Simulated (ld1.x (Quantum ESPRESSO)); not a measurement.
## Building the TM potential for thulium (Tm) (LDA (PZ), fully relativistic).

Tm (Z = 69), norm-conserving Troullier–Martins (Kleinman–Bylander form), made with ld1.x (Quantum ESPRESSO) 7.5 (LDA (PZ), fully relativistic). Core [Kr] 4d10 4f12, reference 5s2 5p6 5d2 6s1 6p0. Waves: 5s (bound): rc 1.45 bohr; 5p (bound): rc 1.95 bohr; 5d (bound): rc 3.55 bohr. Local part: the d channel. Core correction: none.

Open shells are filled in proportion to 2j + 1 (rel_dist='average').

Occupied shells without a wave of their own: 6s. They enter only through the test configuration that unscreens the potential.

What the tests gave:

| Property | Result |
| --- | --- |
| Ghost test | no extra level below or beside the all-electron valence levels (s, p1/2, p3/2, d3/2, d5/2, f tested) (spherical-Bessel basis up to 400 Ry, 20 bohr box) |
| Largest excitation error | -3518 meV (all-electron minus pseudo) for 5s2 5p6 5d1 6s0 6p0, out of 7 test configurations |

The potential misses its own reference levels by up to 1.7 eV, so it is not fit for use.

Generation and tests took about 2.6 s on one core of a shared server CPU.
